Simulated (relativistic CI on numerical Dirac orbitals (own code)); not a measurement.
## Inner-shell lines of Md71+

Method of calculation: Dirac-Coulomb-Breit CI, separate exchange-only KLI orbitals for each configuration, a model potential for QED, unscaled Slater integrals (own radial code, finite nucleus).

Configurations in the expansion (outside the closed core [Ne] 3s2 3d10): 3p6 4s2, 3p5 4s2 4d, 3p5 4s2 5s, 3p5 4s2 5d, 3p5 4s 4p 5d, 3p6 4s 4p, 3p5 4s 4p 5s. Levels of other configurations are missing.

The table holds the strongest lines. The upper levels have an inner-shell vacancy. Auger decay, open to those above the ionisation limit, is not computed, and radiative decays to configurations outside the model are missing too. Absolute energies can be off by a few tenths of a per cent, so close lines can change order. LS names give the leading component, which can be well under half, for lower levels too. Brackets number the levels in order of energy.

```csv
λ (Å),Upper,Lower,A (s⁻¹),gA (s⁻¹)
2.39067,3p5 4s2 4d 1P°_1 [12],3p6 4s2 1S_0 [1],5.31e+14,1.59e+15
1.90349,3p5 4s 4p 5s 3D_3 [68],3p6 4s 4p 3P°_2 [4],4.22e+13,2.95e+14
1.90332,3p5 4s 4p 5s 3D_2 [74],3p6 4s 4p 1P°_1 [5],3.30e+13,1.65e+14
1.8775,3p5 4s2 4d 3D°_1 [17],3p6 4s2 1S_0 [1],1.98e+14,5.95e+14
1.76623,3p5 4s 4p 5d 3P_0 [55],3p6 4s 4p 3P°_1 [3],2.76e+14,2.76e+14
1.76622,3p5 4s 4p 5d 3D_1 [56],3p6 4s 4p 3P°_1 [3],2.06e+14,6.17e+14
1.7662,3p5 4s 4p 5d 3P_2 [57],3p6 4s 4p 3P°_1 [3],1.12e+14,5.62e+14
1.76603,3p5 4s 4p 5d 3D_1 [52],3p6 4s 4p 3P°_0 [2],2.70e+14,8.09e+14
1.76556,3p5 4s 4p 5d 3P_1 [61],3p6 4s 4p 3P°_1 [3],6.96e+13,2.09e+14
1.76541,3p5 4s 4p 5d 3D_2 [63],3p6 4s 4p 3P°_1 [3],1.52e+14,7.60e+14
1.76529,3p5 4s 4p 5d 3D_3 [105],3p6 4s 4p 3P°_2 [4],5.12e+13,3.59e+14
1.76516,3p5 4s2 5d 1P°_1 [33],3p6 4s2 1S_0 [1],2.85e+14,8.56e+14
1.76506,3p5 4s 4p 5d 3D_2 [107],3p6 4s 4p 3P°_2 [4],7.54e+13,3.77e+14
1.76482,3p5 4s 4p 5d 3D_2 [108],3p6 4s 4p 3P°_2 [4],8.68e+13,4.34e+14
1.7643,3p5 4s 4p 5d 3S_1 [110],3p6 4s 4p 3P°_2 [4],2.61e+14,7.83e+14
1.76428,3p5 4s 4p 5d 1D_2 [124],3p6 4s 4p 1P°_1 [5],1.49e+14,7.46e+14
1.76419,3p5 4s 4p 5d 3D_3 [111],3p6 4s 4p 3P°_2 [4],1.16e+14,8.12e+14
1.76412,3p5 4s 4p 5d 1P_1 [126],3p6 4s 4p 1P°_1 [5],2.76e+14,8.28e+14
1.76403,3p5 4s 4p 5d 3P_2 [112],3p6 4s 4p 3P°_2 [4],9.60e+13,4.80e+14
1.76362,3p5 4s 4p 5d 1S_0 [127],3p6 4s 4p 1P°_1 [5],2.87e+14,2.87e+14
1.76271,3p5 4s 4p 5d 3D_3 [116],3p6 4s 4p 3P°_2 [4],7.18e+13,5.03e+14
1.76242,3p5 4s 4p 5d 3P_2 [131],3p6 4s 4p 1P°_1 [5],4.15e+13,2.08e+14
1.76106,3p5 4s 4p 5d 3D_3 [120],3p6 4s 4p 3P°_2 [4],2.39e+13,1.67e+14
1.75888,3p5 4s 4p 5d 1D_2 [133],3p6 4s 4p 1P°_1 [5],5.69e+13,2.85e+14
1.4603,3p5 4s 4p 5d 3F_2 [149],3p6 4s 4p 3P°_1 [3],6.90e+13,3.45e+14
1.46013,3p5 4s 4p 5d 3D_1 [150],3p6 4s 4p 3P°_1 [3],1.08e+14,3.24e+14
1.45998,3p5 4s 4p 5d 3D_1 [147],3p6 4s 4p 3P°_0 [2],1.09e+14,3.27e+14
1.45942,3p5 4s 4p 5d 5D_2 [170],3p6 4s 4p 3P°_2 [4],3.78e+13,1.89e+14
1.45933,3p5 4s2 5d 3D°_1 [143],3p6 4s2 1S_0 [1],1.29e+14,3.86e+14
1.45896,3p5 4s 4p 5d 3D_1 [179],3p6 4s 4p 1P°_1 [5],8.16e+13,2.45e+14
1.45855,3p5 4s 4p 5d 3D_2 [174],3p6 4s 4p 3P°_2 [4],8.81e+13,4.41e+14
1.4585,3p5 4s 4p 5d 3D_3 [175],3p6 4s 4p 3P°_2 [4],1.26e+14,8.80e+14
1.45847,3p5 4s 4p 5d 3F_2 [181],3p6 4s 4p 1P°_1 [5],1.23e+14,6.15e+14
1.45807,3p5 4s 4p 5d 3P_1 [177],3p6 4s 4p 3P°_2 [4],1.06e+14,3.17e+14
1.45639,3p5 4s 4p 5d 3D_2 [153],3p6 4s 4p 3P°_1 [3],5.17e+13,2.59e+14
```

The calculation behind this took 0.38 s of wall time on one thread (processor not recorded).
